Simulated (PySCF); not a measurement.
## Dipole moment and polarisability of `C[C@@]1(F)CCSSC1`

C5H9FS2.
Structure used (GFN2-xTB), in Å, numbered top down from 1:
```xyz
17
C5H9FS2 angstrom
C     -0.7910   -1.3681   -0.6723
C     -0.4632   -0.4501    0.4976
F     -0.8149   -1.1326    1.6693
C      1.0367   -0.1500    0.6339
C      1.6374    0.6610   -0.5042
S      0.9289    2.3476   -0.5544
S     -0.9926    1.8334   -0.9872
C     -1.3254    0.8138    0.4861
H     -0.1313   -2.2322   -0.6701
H     -0.6887   -0.8360   -1.6134
H     -1.8174   -1.7153   -0.5784
H      1.1890    0.3852    1.5752
H      1.5628   -1.1054    0.7081
H      2.7045    0.8046   -0.3431
H      1.4786    0.1946   -1.4753
H     -2.3798    0.5458    0.4421
H     -1.1408    1.4158    1.3763
```

Level: PBE0/def2-SVPD (PySCF), static field, nuclei fixed, core orbitals frozen in the response. The polarisability tensor in these axes (au):

```
x   102.78   3.57   0.74
y     3.57 101.20  -6.56
z     0.74  -6.56  85.93
```

**Question.** Diagonalise the tensor; give its mean and Δα, where Δα² is half the sum of the squared differences of the eigenvalues.

**Answer.** Principal values 83.30, 100.21 and 106.39 au; mean 96.64 au = 14.32 Å³ = 15.93 × 10⁻⁴⁰ C²·m²/J; Δα = 20.70 au (21 % of the mean).

**Question.** What is the dipole moment, and where does it point?

**Answer.** (0.91, -1.28, -0.46) D, 1.63 D in size, pointing from the negative to the positive side. Measured along this direction, the outermost atoms are H17 at the negative end and H9 at the positive end.

**Question.** What would n − 1 = 2πNα be for an ideal gas of these molecules at 298.15 K and 1 atm, electronic part alone?

**Answer.** N = p/kT = 2.4615 × 10¹⁹ cm⁻³, so n − 1 = 2π × N × 14.32 × 10⁻²⁴ cm³ = 2215 × 10⁻⁶ at long wavelengths.

**Question.** Find the Langevin capture rate constant for NH4+ (18.034 u) meeting this molecule (152.013 u), k = 2.342 × 10⁻⁹ cm³/s × √(α in Å³ / reduced mass in u).

**Answer.** The reduced mass is 16.12 u, so k = 2.21 × 10⁻⁹ cm³/s. The formula leaves out the permanent dipole, which adds to the capture rate.

**Question.** How large is μ²/3kT at 273 K beside α?

**Answer.** In Gaussian units μ²/3kT = 23.59 Å³ against 14.32 Å³, a ratio of 1.65; the Debye molar polarisation (4π/3)N_A(α + μ²/3kT) is 95.6 cm³/mol, leaving out the vibrational part.

**Question.** Rayleigh depolarisation ratio (linearly polarised light, static tensor)?

**Answer.** ρ = 3Δα²/(45ᾱ² + 4Δα²) = 1285.9/(420242 + 1714.5) = 0.00305.

**Question.** Along which axes do the principal values lie, and how far do the nuclei extend along each?

**Answer.** Largest value along (0.67, 0.72, -0.21), where the nuclei span 4.77 Å; middle along (0.74, -0.60, 0.31), 4.17 Å; least along (-0.10, 0.36, 0.93), 3.63 Å. The response follows the extents in order.

Isolated species at its GFN2-xTB geometry (one conformer only).

Cost: the TDDFT PBE0/def2-SVPD run behind this (17 atoms in its input) took 56 s of wall time on one thread of Arm Neoverse V2, with a peak memory of 0.95 GiB. The host was shared, so the time is rough.
